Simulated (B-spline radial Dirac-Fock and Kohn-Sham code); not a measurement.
## Cross section and asymmetry of the 6p1/2 subshell of Hs⁶⁺

System: the Hs⁶⁺ ion, configuration [Rn] 5f14 6d2 (predicted ground configuration). The computed 6p1/2 threshold is 152.3 eV; without correlation, outer thresholds are uncertain by 1 to 2 eV. With an open shell the threshold is an average over the terms of the final ion.

These are calculated numbers from a radial finite-basis atomic code; the model is a relativistic central-field model (Hartree-Slater potential of the initial state, Latter tail, multipole expansion of the photon field, Dirac-Fock thresholds). Interchannel coupling and autoionising resonances are not included, so magnitudes near threshold are approximate.

| kinetic energy (eV) | σ (Mb) | β |
| --- | --- | --- |
| 1.5 | 0.450 | 1.97 |
| 1.9 | 0.448 | 1.97 |
| 2.3 | 0.444 | 1.96 |
| 2.9 | 0.439 | 1.96 |
| 3.7 | 0.434 | 1.95 |
| 4.6 | 0.427 | 1.95 |
| 5.7 | 0.419 | 1.94 |
| 7.2 | 0.408 | 1.93 |
| 9.0 | 0.396 | 1.91 |
| 11.2 | 0.381 | 1.90 |
| 14.0 | 0.364 | 1.88 |
| 17.5 | 0.343 | 1.85 |
| 21.9 | 0.319 | 1.82 |
| 27.4 | 0.292 | 1.79 |
| 34.2 | 0.262 | 1.75 |
| 42.8 | 0.230 | 1.70 |
| 53.5 | 0.196 | 1.64 |
| 66.9 | 0.157 | 1.56 |
| 83.7 | 0.126 | 1.46 |
| 104.7 | 0.0983 | 1.35 |
| 130.9 | 0.0740 | 1.22 |
| 163.6 | 0.0538 | 1.07 |
| 204.6 | 0.0379 | 0.89 |
| 255.8 | 0.0259 | 0.69 |
| 319.9 | 0.0175 | 0.47 |
| 400.0 | 0.0117 | 0.25 |

The cross section shows no minimum in this range. It is largest at the lowest energy, 0.450 Mb. β ranges from 0.25 (at 400.0 eV) to 1.97.
